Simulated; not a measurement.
Reactions of `OCO[SiH2]O`.

Gas-phase electronic energies from the program, PBE0-D4/def2-TZVP geometries. CBS: MP2 limit from def2 TZ/QZ plus the TZ coupled-cluster correction, frozen cores. This one scheme is used for every species. One conformer a species, not always the lowest.

| reaction | MP2/CBS(def2) (kJ/mol) | CCSD/CBS(def2) (kJ/mol) | CCSD(T)/CBS(def2) (kJ/mol) |
| --- | --- | --- | --- |
| `OCO[SiH2]O` + `OCO` → `OCC(O)O` + `O[SiH2]O` | -52 | -47 | -48 |
| `OCO[SiH2]O` + orthosilicic acid → `O[SiH2]O[Si](O)(O)O` + `OCO` | -22 | -24 | -23 |
| `OCO[SiH2]O` + `CSC` → `CSC[SiH2]O` + `OCO` | 106 | 109 | 106 |
| `OCO[SiH2]O` + `C[SiH2]O` → `C[SiH2]OCO` + `O[SiH2]O` | -1 | -1 | -1 |
| `OCO[SiH2]O` + `O[SiH2][SiH3]` → `O[SiH2]O[SiH2][SiH3]` + `OCO` | -21 | -23 | -21 |
| `OCO[SiH2]O` + `SS` → `O[SiH2]SS` + `OCO` | 37 | 43 | 40 |
| `OCO[SiH2]O` + `OCF` → `O[SiH2]OCF` + `OCO` | 6 | 5 | 6 |

Largest T1 diagnostic: 0.012, for `O[SiH2]O[SiH2][SiH3]`.

Wall-clock times of runs on species here: PBE0-D4/def2-TZVP vibrational analysis (9 runs), 11 s to 4.1 min each. They ran on 2 to 4 threads of various AMD EPYC and Arm Neoverse processors (where recorded). Some shared hosts; development build.
